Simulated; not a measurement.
The multiplicity was assumed; other spin states weren't computed. The geometry has Ih symmetry (within 0.05 Å) and had no frequency check at the DFT level, so a distortion to lower symmetry isn't ruled out.

Species: Al12Si (charge 0, multiplicity 1), formula Al12Si.

**Question.** How many basis functions does frozen-core CCSD(T)/def2-SVPD // B3LYP-D3(BJ)/def2-SVP use, how many core orbitals are frozen, and how many electrons are correlated?

**Answer.** 312 basis functions and 65 frozen orbitals, which leaves 40 correlated electrons. Core time is of the order of minutes.
